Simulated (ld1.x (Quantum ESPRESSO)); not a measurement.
Am (Z = 95): TM pseudisation with PBE, scalar-relativistic reference atom.

ld1.x (Quantum ESPRESSO) 7.5 input, shortened:

```
&input
   title='Am', zed=95., rel=1, dft='PBE', iswitch=3,
   config='[Rn] 5f7 6d0 7s2 7p0'
 /
 &inputp
   pseudotype=2, tm=.true., lloc=0,
   nlcc=.true., rcore=0.80
 /
4
7P  2  1   0.00   0.00  4.20  4.20  0.0
6D  3  2   0.00   0.00  4.76  4.76  0.0
5F  4  3   7.00   0.00  1.30  1.30  0.0
7S  1  0   2.00   0.00  3.10  3.10  0.0
 &test
   configts(1)='5f7 6d0 7s2 7p0'
 /
```

All-electron outer shells of the reference configuration (PBE, scalar-relativistic, ld1.x):

```tsv
shell	level (eV)	outermost node (bohr)	outermost maximum (bohr)
6s	-50.82	0.73	1.26
6p	-22.86	0.83	1.52
7s	-3.88	1.66	3.43
5f	-2.53	0.41	0.96
6d	-1.18	1.01	2.45
7p	-0.94	2.15	5.12
```

Results:

```json
{
  "Cutoffs needed": "140 Ry and 160 Ry (the cutoffs (Ry, on a coarse ladder) from which the occupation-weighted sum of valence levels, in a spherical-Bessel basis at the reference potential, stays within 10 and 1 mRy of its value at 400 Ry)",
  "Ghost test": "no extra level below or beside the all-electron valence levels (p, d, f, s tested) (spherical-Bessel basis up to 400 Ry, 20 bohr box)",
  "Configuration tests": "2 of 7 tests not solved or not reliable; not counted: 5f5 6d0 7s0 7p0 (solver errors, printed error -5.0 eV)"
}
```

Generation and tests took about 3 s on one core of a shared server CPU.
